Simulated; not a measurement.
Reactions of C₂H₈FNSi (`C[SiH](F)CN`).

Calculated with an electronic-structure code (gas phase, PBE0-D4/def2-TZVP geometries, no zero-point term in ΔE). CBS: MP2 limit from def2 TZ/QZ plus the TZ coupled-cluster correction, frozen cores. This one scheme is used for every species. DFT in def2-TZVPP. For Br outer-core shells are correlated without core-valence functions, which leaves a few kJ/mol of doubt a bond. Scalar relativity is left out up to krypton. One conformer a species, not always the lowest.

| reaction | PBE0-D4 (kJ/mol) | MP2/CBS(def2) (kJ/mol) | B2PLYP (kJ/mol) | CCSD(T)/CBS(def2) (kJ/mol) |
| --- | --- | --- | --- | --- |
| `C[SiH](F)CN` + `O[SiH2]O` → `C[SiH](F)O[SiH2]O` + CH₃NH₂ | -132 | -140 | -142 | -140 |
| `C[SiH](F)CN` + `BNC` → `BN(C)CN` + `C[SiH2]F` | 38 | 38 | 38 | 37 |
| `C[SiH](F)CN` + `BBO` → `BBO[SiH](C)F` + CH₃NH₂ | -106 | -116 | -118 | -115 |
| `C[SiH](F)CN` + HCl → `C[SiH](F)CCl` + NH₃ | -21 | -27 | -22 | -23 |
| `C[SiH](F)CN` + `SS` → `NCSS` + `C[SiH2]F` | 8 | 6 | 8 | 10 |
| `C[SiH](F)CN` + `CC(O)(O)F` → `COC(C)(O)F` + `NC[SiH2]F` | 107 | 110 | 102 | 105 |
| `C[SiH](F)CN` + `O[SiH](O)S` → `C[SiH](F)S[SiH](O)O` + CH₃NH₂ | -92 | -95 | -87 | -90 |
| `C[SiH](F)CN` + `N[SiH2]F` → `C[SiH](F)N[SiH2]F` + CH₃NH₂ | -78 | -85 | -84 | -84 |
| `C[SiH](F)CN` + `[NH2][Zn][Br]` → `C[SiH](N)CN` + `[F][Zn][Br]` | 39 | 42 | 45 | 39 |
| `C[SiH](F)CN` + CH₃SH → `C[SiH](F)CS` + CH₃NH₂ | -10 | -12 | -8 | -11 |

Largest T1 diagnostic: 0.014, for `[F][Zn][Br]`.

Wall-clock times of runs on species here: PBE0-D4/def2-TZVP vibrational analysis (17 runs), 1.5 s to 3.7 min each. They ran on 2 to 4 threads of various AMD EPYC, Arm Neoverse and Intel Xeon processors (where recorded), plus one NVIDIA H100 GPU for one of the runs. Some shared hosts and GPUs; development build.
